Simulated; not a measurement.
`CB(F)C=O` + `O[B-]1(O)OC(C(F)(F)F)=CC(C(F)(F)F)=[O+]1` → `C[B-]1(F)OC(C(F)(F)F)=CC(C(F)(F)F)=[O+]1` + `O=CB(O)O`  (redistribution)

Program: an electronic-structure code. Geometries: PBE0-D4/def2-TZVP. ΔE: electronic, gas phase. CBS: MP2 limit from def2 TZ/QZ plus the TZ coupled-cluster correction, frozen cores. Functionals use def2-TZVPP. Each species was taken in one conformer, which may not be the lowest.

`CB(F)C=O`:

Cartesian coordinates in Å:
```
C -0.788 -0.881 0.415
B 0.553 -0.206 0.026
F 1.708 -0.824 0.176
C 0.627 1.294 -0.575
O 1.663 1.801 -0.930
H -0.685 -1.925 0.713
H -1.513 -0.808 -0.403
H -1.242 -0.326 1.247
H -0.322 1.876 -0.669
```

`O[B-]1(O)OC(C(F)(F)F)=CC(C(F)(F)F)=[O+]1`:

Cartesian coordinates in Å:
```
O 0.788 -1.270 -2.578
B 0.948 -0.496 -1.441
O 2.175 0.130 -1.268
O -0.161 0.617 -1.363
C -0.604 1.044 -0.263
C -1.448 2.314 -0.383
F -2.511 2.079 -1.148
F -1.874 2.726 0.810
F -0.737 3.288 -0.934
C -0.418 0.419 0.958
C 0.186 -0.825 0.900
C 0.260 -1.729 2.131
F -0.438 -2.841 1.917
F 1.519 -2.060 2.384
F -0.239 -1.122 3.206
O 0.668 -1.341 -0.145
H -0.070 -1.687 -2.667
H 2.773 -0.064 -1.991
H -0.818 0.819 1.874
```

`C[B-]1(F)OC(C(F)(F)F)=CC(C(F)(F)F)=[O+]1`:

Cartesian coordinates in Å:
```
C 1.279 2.556 0.319
B 0.155 1.474 0.510
F -0.943 1.799 1.255
O 0.733 0.188 1.161
C 0.259 -0.950 0.893
C 0.768 -2.066 1.809
F 0.476 -1.787 3.072
F 0.214 -3.235 1.496
F 2.086 -2.180 1.691
C -0.595 -1.222 -0.161
C -0.818 -0.171 -1.034
C -1.561 -0.381 -2.355
F -0.746 -0.131 -3.375
F -2.600 0.439 -2.430
F -2.001 -1.632 -2.466
O -0.400 1.007 -0.864
H 0.871 3.448 -0.163
H 2.110 2.196 -0.292
H 1.682 2.861 1.288
H -0.967 -2.213 -0.355
```

`O=CB(O)O`:

```xyz
8

O    -1.273    0.556   -1.486
C    -1.160    0.203   -0.332
B     0.306   -0.101    0.249
O     0.446   -0.495    1.534
O     1.353    0.053   -0.591
H    -2.069    0.099    0.299
H     1.362   -0.653    1.785
H     1.036    0.339   -1.458
```

```
             level  ΔE (kJ/mol)
        r2SCANh-D4        -81.5
           ωB97X-V        -82.2
RPA@PBE/def2-TZVPP        -83.3
     HF/def2-QZVPP        -78.9
```

(1) What does CCSD(T)/CBS give? (Estimate.)

Largest T1 diagnostic among the species: 0.015.

## Answers

(1) The program gave: -83.0 kJ/mol. The listed levels differ from it by 1.5, 0.8, -0.3, 4.1 kJ/mol.

At CCSD(T), def2-SVP lies −4.6 kJ/mol from the extrapolated value and def2-TZVPP +0.0 kJ/mol. In def2-TZVPP, CCSD(T) changes the Hartree–Fock value by −4.1 kJ/mol (the triples alone add −0.4 kJ/mol) and MP2 changes it by −5.2 kJ/mol.

CCSD(T)/CBS has its own doubt, a few kJ/mol and more with outer-core shells, so smaller differences from it don't rank the levels.

Wall times of runs on species here (8 to 20 atoms): PBE0-D4/def2-TZVPP single point (4 runs), 1.8 to 7 s each on 2 to 11 threads, plus one NVIDIA H100 GPU for 2 of the runs; r2SCANh-D4/def2-TZVPP single point (4 runs), 2.4 to 4.8 s each on 2 to 11 threads, plus one NVIDIA H100 GPU for 2 of the runs; CCSD(T)/def2-SVP single point (4 runs), 2.4 to 9.5 s each on 2 to 11 threads, plus one NVIDIA H100 GPU for 2 of the runs; MP2/def2-QZVPP single point (4 runs), 6 to 18 s each on 2 to 11 threads, plus one NVIDIA H100 GPU for 2 of the runs; CCSD(T)/def2-TZVPP single point (4 runs), 31 s to 1.9 min each on 2 to 11 threads, plus one NVIDIA H100 GPU for 2 of the runs; PBE0-D4/def2-TZVP vibrational analysis (2 runs), 63 s to 1.7 min each on 2 threads. They ran on various AMD EPYC and Intel Xeon processors. The hosts were shared with other jobs. The program was a development build.
